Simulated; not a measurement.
All-electron atom: Cr3+ in [Ar] 3d3. All-electron calculation, scalar-relativistic Kohn-Sham, PBE, spin-polarised, spherical densities, finite nucleus; open shells are filled with parallel spins first; Fermi nuclear charge, rms radius 3.6452 fm. Program: a radial shooting solver on a logarithmic mesh with Libxc functionals.

Normalised radial functions P(r) = r R(r), r in bohr:

```
   r/bohr * 2p up, o 3p up, + 3d up (the largest magnitude, 1.88, reaches the edge; | marks zero, & curves that meet)
 0.002097                             &
 0.002731                             &
 0.003528                             &
 0.004593                             &
 0.005934                             &
 0.007726                             &
 0.009981                             &*
    0.013                             &*
  0.01692                             +&
  0.02186                             +o*
  0.02846                             +o  *
  0.03677                             + o  *
  0.04788                             +  o    *
  0.06185                             +   o      *
  0.08053                             +     o         *
   0.1049                             |+     o            *
   0.1355                             | +     o               *
   0.1764                             |  +    o                  *
   0.2278                             |   + o                    *
   0.2967                             | o   +                *
   0.3832                         o   |        +       *
    0.499                   o         |         *+
   0.6498              o              |    *       +
   0.8394             o               | *          +
    1.093                o            *           +
    1.412                    o        *         +
    1.838                         o   *      +
    2.375                           o *   +
    3.092                             & +
    4.026                             &
    5.201                             &
    6.773                             &
```

2p up: eigenvalue -601.22 eV, 0 radial nodes, <r> = 0.260 bohr, 90 % of the charge inside 0.427 bohr. 3p up: eigenvalue -85.095 eV, 1 radial node at r = 0.329 bohr, <r> = 0.937 bohr, 90 % of the charge inside 1.43 bohr. 3d up: eigenvalue -40.413 eV, 0 radial nodes, <r> = 1.10 bohr, 90 % of the charge inside 1.83 bohr.

Time and hardware: the calculation behind this needed 0.2 s (wall time) on one thread (processor not recorded).
